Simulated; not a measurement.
Series BH2X: r2SCAN-D4/def2-TZVP single points on relaxed structures, gas phase. Core potentials for I, no spin–orbit coupling. Binding counts from free atoms in the multiplicity of their measured ground term, without zero-point energy. The structures are stationary points that may keep the symmetry of their start. Remarks come from the PBE and PBE0 runs and from stability tests at other levels; not every state was tested. HOMO above LUMO (over both spins in singlets and doublets, within one spin in higher multiplets; at PBE or PBE0), or a gap under 0.15 eV within one spin, warns that the state may not be the lowest or that an electron is smeared out.

```csv
species,atoms,state,geometry,HOMO (eV),LUMO (eV),gap (eV),vertical IE (eV),vertical triplet (eV),binding per atom (eV),point group (within 0.1 Å),remarks
BH2I,4,singlet,PBE-D4/def2-TZVP,-6.70,-2.83,3.87,9.86,3.45,2.92,C2v,–
BH2Br,4,singlet,r2SCAN-D4/def2-TZVP,-7.24,-2.63,4.60,10.70,4.00,3.11,C2v,–
BH2Cl,4,singlet,PBE0-D4/def2-TZVP,-7.57,-2.45,5.12,11.18,4.30,3.28,C2v,–
BH2(OH) (BOH3),5,singlet,r2SCAN-D4/def2-TZVP,-7.71,-1.00,6.71,11.59,5.63,3.78,Cs,–
BH2(NH2) (BNH4),6,singlet,PBE-D4/def2-TZVP,-7.54,-0.35,7.19,11.20,6.01,3.62,C2v,gap within one spin near zero at PBE or PBE0 (triplet)
BH2(NCS) (CH2BNS),6,singlet,B3LYP-D4/def2-TZVP,-6.60,-3.11,3.49,9.50,3.01,4.26,C2v,–
BH2(NCO) (CH2BNO),6,singlet,PBE-D4/def2-TZVP,-7.33,-2.61,4.72,10.58,3.96,4.62,Cs,–
BH2Me (CH5B),7,singlet,r2SCAN-D4/def2-TZVP,-7.89,-1.78,6.11,11.48,4.98,3.66,Cs,–
BH2(CF3) (CH2BF3),7,singlet,PBE-D4/def2-SVP,-8.85,-3.37,5.49,12.40,4.61,3.90,Cs,"gap within one spin near zero at PBE or PBE0 (triplet), HOMO above LUMO (triplet)"
BH2(SiH3) (SiBH5),7,singlet,B3LYP-D4/def2-TZVP,-7.51,-3.12,4.38,10.71,3.15,3.03,Cs,–
```

(1) Estimate the rows for BH2F (singlet, PBE-D4/def2-TZVP geometry); BH2(CN) (CH2BN) (singlet, PBE0-D4/def2-TZVP geometry); BH2(CCH) (C2H3B) (singlet, PBE0-D4/def2-TZVP geometry); BH2(SMe) (CH5BS) (singlet, PBE0-D4/def2-TZVP geometry).

(1) 
| species | atoms | state | geometry | HOMO (eV) | LUMO (eV) | gap (eV) | vertical IE (eV) | vertical triplet (eV) | binding per atom (eV) | point group (within 0.1 Å) |
| --- | --- | --- | --- | --- | --- | --- | --- | --- | --- | --- |
| BH2F | 4 | singlet | PBE-D4/def2-TZVP | -8.13 | -1.81 | 6.33 | 12.23 | 5.17 | 3.74 | C2v |
| BH2(CN) (CH2BN) | 5 | singlet | PBE0-D4/def2-TZVP | -8.67 | -4.05 | 4.62 | 12.15 | 3.81 | 4.28 | C2v |
| BH2(CCH) (C2H3B) | 6 | singlet | PBE0-D4/def2-TZVP | -7.09 | -3.05 | 4.04 | 10.34 | 3.28 | 4.26 | C2v |
| BH2(SMe) (CH5BS) | 8 | singlet | PBE0-D4/def2-TZVP | -6.95 | -1.66 | 5.29 | 10.08 | 4.35 | 3.65 | – |

The gap (eV) runs from 3.49 (BH2(NCS)) to 7.19 (BH2(NH2)). The vertical IE (eV) runs from 9.50 (BH2(NCS)) to 12.40 (BH2(CF3)). The vertical triplet (eV) runs from 3.01 (BH2(NCS)) to 6.01 (BH2(NH2)).

Wall-clock times, where recorded: PBE0-D4/def2-TZVP single point (14 runs, 4 to 8 atoms), 0.35 to 1.5 s each; r2SCAN-D4/def2-TZVP single point (42 runs, 4 to 8 atoms), 0.45 to 4.3 s each; PBE-D4/def2-TZVP relaxation (4 runs, 4 to 6 atoms), 1.4 to 14 s each; PBE0-D4/def2-TZVP relaxation (4 runs, 4 to 8 atoms), 1.6 to 15 s each; r2SCAN-D4/def2-TZVP relaxation (3 runs, 4 to 7 atoms), 3.4 to 4.5 s each; B3LYP-D4/def2-TZVP relaxation (2 runs, 6 to 7 atoms), 3 to 6.5 s each; PBE-D4/def2-SVP relaxation (7 atoms), 4.8 s. They ran on 4 threads of various Arm Neoverse and Intel Xeon processors. Launch command: `dft run in.yaml --threads 4 --pin off --events-out ev --progress --plain --max-ram 3916MiB`. The times give a sense of scale, and aren't a controlled comparison. The hosts were shared, so the times are rough. The program was a development build.
